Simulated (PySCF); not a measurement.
Constitutional and geometric isomers with formula C3H4O. All species are isolated molecules in the gas phase. One relaxed conformer stands for each flexible species; it need not be the lowest. Strings in code marks are SMILES. All members: neutral, multiplicity 1. Level: PBE-D3(BJ)/def2-TZVP (PySCF). Delta-SCF ions had no search for a lower state.  The removal energy is E(N − 1 electrons) − E(N electrons) at the parent's geometry; ε(HOMO) is measured against the vacuum level.

```tsv
species	−ε(HOMO) (eV)	vertical ionisation energy (Delta-SCF) (eV)
`OC1=CC1` (H–O–C–C torsion 180°)	5.35	8.78
`CC#CO`	5.42	8.98
`C=C=CO` (C–C–O–H torsion 0°)	5.43	8.83
`O=C1CC1`	5.53	9.27
`C#COC`	5.73	withheld
`C=C1CO1`	5.78	9.31
`C#CCO` (C–C–O–H torsion 50°)	6.48	9.83
```

Task: Fit vertical ionisation energy (Delta-SCF) = a + b·x to the 6 complete rows by least squares, with x = −ε(HOMO) in eV. Give a, b and the rms residual, and predict the withheld value.

Result: Means of the 6 rows: x̄ = 5.665, ȳ = 9.1667 eV. Σ(x − x̄)² = 0.91015 and Σ(x − x̄)(y − ȳ) = 0.7898, so b = 0.868 and a = ȳ − b·x̄ = 4.249 eV. The rms residual is 0.118 eV. At x = 5.73 the line gives 9.22 eV. The run for `C#COC` gave 9.30 eV, so the line is off by 0.08 eV, within twice the rms residual.

Codes: PySCF.
